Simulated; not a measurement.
**Abstraction of Cl: GeH(CH3)2Cl + CH2I → GeH(CH3)2 + CH2ClI**

Species: GeH(CH3)2Cl, singlet; CH2I `[CH2]I`, doublet; GeH(CH3)2, doublet; CH2ClI (chloroiodomethane) `ClCI`, singlet. A radical takes Cl: the energy is the difference in strength between the Ge–Cl bond broken and the C–Cl bond made.

Shapes, held fixed at every level: PBE0-D4/def2-TZVP. Programs: an electronic-structure code. The zero-point and thermal change to 298 K, harmonic and unscaled (PBE0-D4/def2-TZVP), is +6.4 kJ/mol.

```json
{"level": "HF/def2-TZVPP", "kind": "Hartree–Fock", "ΔH(298 K) (kJ/mol)": "+137.0", "less CCSD(T)/def2-TZVPP": "+29.4", "core time (sum over the molecules)": "–"}
{"level": "r2SCAN-D4/def2-TZVPP", "kind": "meta-GGA", "ΔH(298 K) (kJ/mol)": "+111.0", "less CCSD(T)/def2-TZVPP": "+3.4", "core time (sum over the molecules)": "50 s"}
{"level": "BHLYP-D4/def2-TZVPP", "kind": "global hybrid", "ΔH(298 K) (kJ/mol)": "+115.7", "less CCSD(T)/def2-TZVPP": "+8.1", "core time (sum over the molecules)": "33 s"}
{"level": "PBE0-D4/def2-TZVPP", "kind": "global hybrid", "ΔH(298 K) (kJ/mol)": "+100.3", "less CCSD(T)/def2-TZVPP": "-7.3", "core time (sum over the molecules)": "31 s"}
{"level": "wB97M-V/def2-TZVPP", "kind": "range-separated hybrid", "ΔH(298 K) (kJ/mol)": "+100.0", "less CCSD(T)/def2-TZVPP": "-7.6", "core time (sum over the molecules)": "1.7 min"}
{"level": "MP2/def2-SVP", "kind": "perturbation theory", "ΔH(298 K) (kJ/mol)": "+94.2", "less CCSD(T)/def2-TZVPP": "-13.4", "core time (sum over the molecules)": "–"}
{"level": "CCSD(T)/def2-SVP", "kind": "coupled cluster or CI", "ΔH(298 K) (kJ/mol)": "+100.8", "less CCSD(T)/def2-TZVPP": "-6.8", "core time (sum over the molecules)": "64 s"}
{"level": "CCSD(T)/def2-TZVPP", "kind": "coupled cluster or CI", "ΔH(298 K) (kJ/mol)": "+107.6", "less CCSD(T)/def2-TZVPP": "0.0", "core time (sum over the molecules)": "24 min"}
```

The highest level, CCSD(T)/def2-TZVPP, gives ΔH(298 K) = +107.6 kJ/mol; the levels span +94.2 to +137.0. The column of differences is taken from that level and isn't an error. No measured value is set beside it here. Open shells run unrestricted unless RO is named. For atoms past krypton def2 sets carry core potentials with scalar relativity. Relativity is left out for Ge unless named. Correlated rows may include outer-core shells of Ge, I, which these sets cover unevenly. Core time is wall time times threads, on shared x86 and Arm servers, and rough.

Wall times with 4 to 11 atoms in the input: PBE0-D4/def2-TZVPP single point (4 runs), 1.1 to 3.6 s each; BHLYP-D4/def2-TZVPP single point (4 runs), 1.2 to 4.4 s each; r2SCAN-D4/def2-TZVPP single point (4 runs), 2.1 to 6.5 s each; CCSD(T)/def2-SVP single point (4 runs), 0.8 to 12 s each; wB97M-V/def2-TZVPP single point (4 runs), 4 to 14 s each; PBE0-D4/def2-TZVP vibrational analysis (4 runs), 19 s to 2.3 min each; CCSD(T)/def2-TZVPP single point (4 runs), 8 s to 4.5 min each. They ran on 2 to 4 threads of Arm Neoverse V1 or Arm Neoverse V2 (where recorded). The times give a sense of scale, and aren't a controlled comparison. Some hosts were shared, so the times are rough. The program was a development build.
